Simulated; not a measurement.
Cost and result up the ladder for closo-1,5-C2B3 (C2H5B3) (10 atoms). Total charge 0; singlet. Geometry: r2SCAN-D4/def2-SVP.

```xyz
10

B    -0.4686   -0.7577   -0.5816
B     0.3257    0.9009   -0.4629
B     0.1430   -0.1433    1.0445
C     1.0126   -0.4704   -0.2031
C    -1.0126    0.4704    0.2032
H    -0.9961   -1.6103   -1.2362
H     0.6921    1.9148   -0.9838
H     1.9813   -0.9204   -0.3975
H    -1.9813    0.9204    0.3975
H     0.3039   -0.3045    2.2200
```

The program on 2 threads of Arm Neoverse V1 on a shared host. Times are rough, and most runs start from the orbitals of an earlier one. ωB97X-V/def2-TZVP serves as the yardstick here, not as an exact answer. Differences are given only for rows in sets of like size (and for xTB, whose basis is part of the method), since another set adds its own error. Binding counts from free atoms at the same level (B doublet, C triplet, H doublet; other spins of the atoms weren't run), without zero-point energy or a counterpoise term.

Correlated methods freeze 5 core orbitals.

Correlated methods converge slowly with the basis.

```tsv
level	functions	wall time	binding energy per atom (eV)	difference from ωB97X-V/def2-TZVP (eV)
HF/STO-3G	30	0.15 s	4.51	–
PBE-D4/def2-SVP	95	1.2 s	4.61	–
PBE0-D4/def2-SVP	95	1.4 s	4.57	–
BLYP-D4/def2-TZVP	185	2.5 s	4.37	-0.06
PBE-D4/def2-TZVP (with forces)	185	2.9 s	4.55	0.12
PBE0-D4/def2-TZVP	185	2.9 s	4.50	0.07
CAM-B3LYP-D4/def2-TZVP	185	3.6 s	4.43	0.00
r2SCAN-D4/def2-TZVP	185	4 s	4.48	0.05
ωB97X-V/def2-TZVP	185	8.5 s	4.43	0.00
CCSD(T)/def2-TZVP	185	48 s	4.25	-0.17
```
